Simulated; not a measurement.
The numbers below are computed, except where a source is named.
Isoelectronic series with 34 electrons, each ion in its NIST ground configuration. Code: a radial shooting solver on a logarithmic mesh with Libxc functionals. Model: scalar-relativistic Kohn-Sham, LDA (Slater exchange, Perdew-Wang correlation), spin-polarised, spherical densities, point nucleus; open shells are filled with parallel spins first (spin-orbit coupling, left out, can overturn this in heavy ions). Total energies (hartree) and mean radii <r> (bohr) (* marks an orbital that is empty in some or all of the ions):

ion,configuration,E (hartree),4d up*,4p down,4p up,4s down,4s up
Md67+,[Ar] 3d10 4s2 4p4,-31636.9020,0.2619,0.2652,0.2652,0.2502,0.2503
Lr69+,[Ar] 3d10 4s2 4p4,-33204.1427,0.2551,0.2582,0.2581,0.2425,0.2426
Db71+,[Ar] 3d10 4s2 4p4,-34830.3264,0.2486,0.2514,0.2514,0.2351,0.2351
Bh73+,[Ar] 3d10 4s2 4p4,-36518.9526,0.2424,0.2449,0.2449,0.2279,0.2279
Mt75+,[Ar] 3d10 4s2 4p4,-38274.0723,0.2364,0.2387,0.2387,0.2209,0.2210

Timing: 5 timed runs behind this took 0.22 s of wall time each, on one thread (processor not recorded).
